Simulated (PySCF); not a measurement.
Ground-state electric properties of a mixed set of molecules.

All values: PBE0/def2-SVPD (PySCF) at PBE0-D3(BJ)/def2-SVP geometries, gas phase, one conformer each. Core orbitals are frozen in the response; Δα² is half the sum of the squared differences of the principal polarisabilities. Atoms past krypton carry effective core potentials.

Question: Rank by HOMO energy, highest first.
A. `FC(F)O[C@@]12CC=C[C@@H]1C2`
B. `CCCC(=O)Cl`
C. `NC1=CC=C(O)C=C1`
D. `Nc1cccc(O)c1`
E. `C#C/C=C\C=O`
F. `[O+]#[C-]->[Ru+]1234([OH])(<-[C-]#[O+])<-[cH]5[cH]->1[cH]->2[cH-]->3[cH]->45`

Answer: C (-5.53 eV), D (-5.88 eV), F (-6.06 eV), A (-7.10 eV), E (-7.60 eV), B (-8.63 eV).

Question: Rank by vertical ionisation energy (ΔSCF), highest first.
A. `c1c(N)cccc1O`
B. `C#C/C=C\C=O`
C. `Nc1ccc(O)cc1`
D. `CCCC(=O)Cl`
E. `FC(F)O[C@@]12CC=C[C@@H]1C2`

Answer: D (10.77 eV), B (9.63 eV), E (9.05 eV), A (7.69 eV), C (7.37 eV).

Question: Rank by polarisability anisotropy Δα, lowest first.
A. RuCp(CO)2(OH), `[O+]#[C-]->[Ru+]1234([OH])(<-[C-]#[O+])<-[cH]5[cH]->1[cH]->2[cH-]->3[cH]->45`
B. `[CH:1]#[C:2]/[CH:3]=[CH:4]\[CH:5]=[O:6]` with C3–C4–C5–O6 180°
C. `[F:1][CH:2]([F:3])[O:4][C@@:5]12[CH2:6][CH:7]=[CH:8][C@@H:9]1[CH2:10]2` with F1–C2–O4–C5 -74°, C2–O4–C5–C6 81°
D. `[CH3:1][CH2:2][CH2:3][C:4](=[O:5])[Cl:6]` with C1–C2–C3–C4 179°, C2–C3–C4–O5 -1°
E. `[NH2:1][c:2]1[cH:3][cH:4][c:5]([OH:6])[cH:7][cH:8]1` with C4–C5–O6–H 180°

Answer: C (3.24 Å³), D (4.18 Å³), A (4.70 Å³), E (8.28 Å³), B (8.73 Å³).

All values together:

```
                                                                      SMILES   formula  μ (D)  HOMO (eV)  LUMO (eV)  α (Å³)  Δα (Å³)  electrons  α per electron (Å³)  ΔSCF removal energy (eV)
                                                  FC(F)O[C@@]12CC=C[C@@H]1C2   C7H8F2O   2.81      -7.10      -0.08   12.12     3.24         76                0.160                      9.05
[O+]#[C-]->[Ru+]1234([OH])(<-[C-]#[O+])<-[cH]5[cH]->1[cH]->2[cH-]->3[cH]->45  C7H6O3Ru   3.57      -6.06      -1.17   17.64     4.70        116                0.152                         –
                                                                 C#C/C=C\C=O     C5H4O   3.47      -7.60      -2.58    9.93     8.73         42                0.236                      9.63
                                                                Nc1ccc(O)cc1    C6H7NO   2.05      -5.53      -0.25   12.46     8.28         58                0.215                      7.37
                                                                Nc1cccc(O)c1    C6H7NO   1.13      -5.88       0.05   12.50     8.10         58                0.216                      7.69
                                                                  CCCC(=O)Cl   C4H7ClO   3.03      -8.63      -1.10   10.05     4.18         56                0.180                     10.77
```

Conformers: `[F:1][CH:2]([F:3])[O:4][C@@:5]12[CH2:6][CH:7]=[CH:8][C@@H:9]1[CH2:10]2` with F1–C2–O4–C5 -74°, C2–O4–C5–C6 81°; `[O+]#[C-]->[Ru+]1234([OH])(<-[C-]#[O+])<-[cH]5[cH]->1[cH]->2[cH-]->3[cH]->45` (singlet state); `[CH:1]#[C:2]/[CH:3]=[CH:4]\[CH:5]=[O:6]` with C3–C4–C5–O6 180°; `[NH2:1][c:2]1[cH:3][cH:4][c:5]([OH:6])[cH:7][cH:8]1` with C4–C5–O6–H 180°; `[NH2:1][c:2]1[cH:3][cH:4][cH:5][c:6]([OH:7])[cH:8]1` with C5–C6–O7–H 0°; `[CH3:1][CH2:2][CH2:3][C:4](=[O:5])[Cl:6]` with C1–C2–C3–C4 179°, C2–C3–C4–O5 -1°.

A dash marks a removal energy that wasn't run or isn't settled.

Q: By how much does the ΔSCF value exceed −ε(HOMO) over the species that have both?

A: By 1.81 to 2.14 eV, 1.96 eV on average, over 5 species.

Timing: 6 timed runs behind this (TDDFT PBE0/def2-SVPD; inputs of 10 to 18 atoms) needed 52 s to 6 min of wall time each (median 2.2 min), on one thread of Intel Xeon Platinum 8488C or Intel Xeon at 2.5 GHz (where recorded). Some hosts were shared with other jobs.
